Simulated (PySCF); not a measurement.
**Po⁻ (polonium, charge -1): UHF calculation**

Configuration: [Xe] 4f14 5d10 6s2 6p5, 2P determinant. Computed with PySCF 2.14 in def2-TZVPPD with the def2 core potential (60 electrons) (7s6p4d2f, 59 functions), with a scalar-relativistic core potential.

```json
{"Total energy": "-236.759415 hartree", "One-electron energy": "-418.3492 hartree", "Hartree (Coulomb) energy": "198.9402 hartree", "Exchange energy": "-17.3505 hartree", "⟨S²⟩": "0.7602", "⟨L²⟩": "2.043", "Sum of ⟨r⟩": "39.08 bohr", "Sum of ⟨r²⟩": "91.53 bohr²", "Traceless quadrupole moment −½Σ⟨3z² − r²⟩ along its main axis": "5.15 e·bohr²"}
```

| shell | electrons | mean orbital energy (hartree) | spread (hartree) | rms radius, mean of both spins (bohr) |
| --- | --- | --- | --- | --- |
| 5s α | 1 | -6.98786 | 0 | 0.875 |
| 5s β | 1 | -6.98283 | 0 | 0.875 |
| 5p α | 3 | -4.42409 | 0.01566 | 0.990 |
| 5p β | 3 | -4.42021 | 0.00395 | 0.990 |
| 5d α | 5 | -1.31134 | 0.01985 | 1.26 |
| 5d β | 5 | -1.30598 | 0.00998 | 1.26 |
| 6s α | 1 | -0.60487 | 0 | 2.32 |
| 6s β | 1 | -0.53253 | 0 | 2.32 |
| 6p α | 3 | -0.10248 | 0.04837 | 3.39 |
| 6p β | 2 | -0.06733 | 0 | 3.39 |

Energies and moments cover only the electrons outside the core potential. Spin-orbit coupling, absent here, splits the open shell strongly.
